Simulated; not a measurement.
The numbers below are computed, except where a source is named.
The nuclear charge of the protactinium ion Pa+ is varied continuously with 90 electrons held in [Rn] 5f2 7s2. Code: a radial shooting solver on a logarithmic mesh with Libxc functionals. Model: Dirac Kohn-Sham, PBE, spin-unpolarised, spherical densities, finite nucleus; open shells are shared between the two j in proportion to 2j + 1; Fermi nuclear charge, rms radius 5.6995 fm. By the Hellmann-Feynman theorem dE/dZ = E(electron-nucleus)/Z, the electronic potential at the nucleus (averaged over a nucleus of fixed radius).

| Z | E (hartree) | E(electron-nucleus)/Z (hartree) | HOMO | e(HOMO) (eV) | <r> HOMO (bohr) |
|---|---|---|---|---|---|
| 90.2 | -26673.9486 | -759.445 | 5f7/2 | -0.847 | 2.052 |
| 90.4 | -26826.1306 | -762.374 | 5f7/2 | -2.586 | 1.850 |
| 90.6 | -26978.8983 | -765.304 | 5f7/2 | -4.581 | 1.732 |
| 90.8 | -27132.2523 | -768.237 | 5f7/2 | -6.757 | 1.648 |
| 91 | -27286.1936 | -771.177 | 5f7/2 | -9.077 | 1.582 |
| 91.2 | -27440.7234 | -774.123 | 7s1/2 | -11.119 | 3.668 |
| 91.4 | -27595.8431 | -777.075 | 7s1/2 | -12.566 | 3.578 |
| 91.6 | -27751.5541 | -780.035 | 7s1/2 | -14.063 | 3.494 |
| 91.8 | -27907.8578 | -783.003 | 7s1/2 | -15.610 | 3.416 |
| 92 | -28064.7559 | -785.979 | 7s1/2 | -17.204 | 3.342 |

The central difference of E at Z = 91 is -771.178 hartree, to compare with the third column; the second derivative is -14.7 hartree. No converged solution with all levels bound was reached at Z = 90.

Run times: 11 timed runs behind this (1 unconverged or failed) lasted 0.25 to 2.5 s of wall time each (median 0.26 s), on one thread (processor not recorded).
